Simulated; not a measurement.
**Nudged elastic band run: FH$_{2}$NOSi**

Input file:

```yaml
crystal:
  periodic: [false, false, false]
  atoms:
    - { symbol: "N", position_ang: [-0.261773, 0.827092, -0.163681] }
    - { symbol: Si, position_ang: [0.289746, -0.691833, 0.239003] }
    - { symbol: O, position_ang: [1.169704, -1.123508, 1.388533] }
    - { symbol: F, position_ang: [-0.32046, -1.656551, -0.881097] }
    - { symbol: H, position_ang: [-0.02955, 1.640336, 0.376015] }
    - { symbol: H, position_ang: [-0.847666, 1.004453, -0.958774] }
basis:
  gaussian: { orbitals: def2-SVPD }
hamiltonian:
  xc: { name: BHLYP }
neb:
  order_check: false
  images: 1
  f_tol: 0.05
  max_iterations: 60
  climbing: false
  final_atoms:
    - { symbol: "N", position_ang: [-0.67047251, 0.96041085, -0.71516157] }
    - { symbol: Si, position_ang: [-0.0141308, -0.3226115, -0.10239635] }
    - { symbol: O, position_ang: [0.91245417, -0.32459256, 1.2244317] }
    - { symbol: F, position_ang: [-0.03914651, -1.8606537, -0.53055809] }
    - { symbol: H, position_ang: [1.06246205, 0.51459231, 1.65254465] }
    - { symbol: H, position_ang: [-1.2511654, 1.0328436, -1.52886134] }
  initial_path:
    images:
      - { positions_ang: [[-0.261773, 0.827092, -0.163681], [0.289746, -0.691833, 0.239003], [1.169704, -1.123508, 1.388533], [-0.32046, -1.656551, -0.881097], [-0.02955, 1.640336, 0.376015], [-0.847666, 1.004453, -0.958774]] }
      - { positions_ang: [[-0.47189606, 0.91136857, -0.4472627], [0.22004633, -0.48659666, 0.19137331], [1.09647341, -0.7466067, 1.37900204], [-0.28946529, -1.60960721, -0.82285024], [0.49382495, 1.02152951, 0.97177226], [-1.04898234, 0.90990151, -1.27203567]] }
      - { positions_ang: [[-0.67047251, 0.96041085, -0.71516157], [-0.0141308, -0.3226115, -0.10239635], [0.91245417, -0.32459256, 1.2244317], [-0.03914651, -1.8606537, -0.53055809], [1.06246205, 0.51459231, 1.65254465], [-1.2511654, 1.0328436, -1.52886134]] }
```

Launched with:

```bash
$ dft run input.yaml --threads 2 --pin off --max-ram 3072MiB --backend cpu --events-out ev --progress --plain --runs-dir out
```

Output, in part (warnings, iteration lines, the closing report on the highest movable image, with atoms numbered from 0):

```
NEB end point (image 0): max|allowed force component| = 5.830e-3 eV/Å (the criterion of neb.relax_end_points is 1.000e-2)
NEB end point (image 2): max|allowed force component| = 2.911e-3 eV/Å (the criterion of neb.relax_end_points is 1.000e-2)
NEB iter   1: max|band force component| = 5.816e0 eV/Å  barrier→ = 5.3610 eV  barrier← = 4.6591 eV  Δτ_max = 0.1724 Å  (86 SCF iters)
NEB iter   2: max|band force component| = 4.122e0 eV/Å  barrier→ = 4.1937 eV  barrier← = 3.4918 eV  Δτ_max = 0.2000 Å  (35 SCF iters)
NEB iter   3: max|band force component| = 2.705e0 eV/Å  barrier→ = 3.0852 eV  barrier← = 2.3833 eV  Δτ_max = 0.2000 Å  (38 SCF iters)
NEB iter   4: max|band force component| = 8.100e-1 eV/Å  barrier→ = 2.7538 eV  barrier← = 2.0519 eV  Δτ_max = 0.0680 Å  (37 SCF iters)
NEB iter   5: max|band force component| = 5.276e-1 eV/Å  barrier→ = 2.7154 eV  barrier← = 2.0134 eV  Δτ_max = 0.0342 Å  (32 SCF iters)
NEB iter   6: max|band force component| = 3.460e-1 eV/Å  barrier→ = 2.6987 eV  barrier← = 1.9968 eV  Δτ_max = 0.0165 Å  (31 SCF iters)
NEB iter   7: max|band force component| = 1.509e-1 eV/Å  barrier→ = 2.6928 eV  barrier← = 1.9909 eV  Δτ_max = 0.0088 Å  (33 SCF iters)
NEB iter   8: max|band force component| = 6.958e-2 eV/Å  barrier→ = 2.6916 eV  barrier← = 1.9896 eV  Δτ_max = 0.0058 Å  (32 SCF iters)
NEB iter   9: max|band force component| = 2.334e-2 eV/Å  barrier→ = 2.6910 eV  barrier← = 1.9891 eV  Δτ_max = 0.0000 Å  (60 SCF iters)
Total energy: -14154.28289618 eV, -520.1603023170 hartree
Atom 0 at    -0.386955     0.839415    -0.342114 Å, force     0.101188    -0.074836     0.131806 eV/Å
Atom 1 at     0.099475    -0.655779    -0.024834 Å, force     0.093007    -0.087856     0.101661 eV/Å
Atom 2 at     0.935091    -0.328621     1.258628 Å, force     0.051134    -0.149892     0.032935 eV/Å
Atom 3 at    -0.110083    -2.072184    -0.691754 Å, force    -0.046501     0.015397    -0.057986 eV/Å
Atom 4 at     0.392310     0.819619     0.772269 Å, force    -0.291123     0.296376    -0.336603 eV/Å
Atom 5 at    -0.929837     1.397539    -0.972195 Å, force     0.092295     0.000811     0.128187 eV/Å
Dipole moment:    -0.348324     0.037973    -0.486775 e Å
```

The run converged. Neighbouring images differ by up to 2.7 eV, so the band resolves the path poorly. No image climbed, so the highest image needn't sit at the top of the path. So few images can step over the top or miss a turn of the path. The orbitals stay closed-shell, which can raise the energy where a bond breaks towards radicals; this wasn't checked here.

Final band (atoms are numbered from 1 in the order of the input):

| image | path coordinate (Å) | energy (kJ/mol) | N1–H5 (Å) | O3–H5 (Å) |
| --- | --- | --- | --- | --- |
| 0 | 0.00 | 0.0 | 1.00 | 3.18 |
| 1 | 1.51 | 259.6 | 1.36 | 1.36 |
| 2 | 3.01 | 67.7 | 2.97 | 0.95 |

Run time: 19 s on 2 threads of Arm Neoverse V2, with other jobs on the host, peak memory 0.21 GiB.
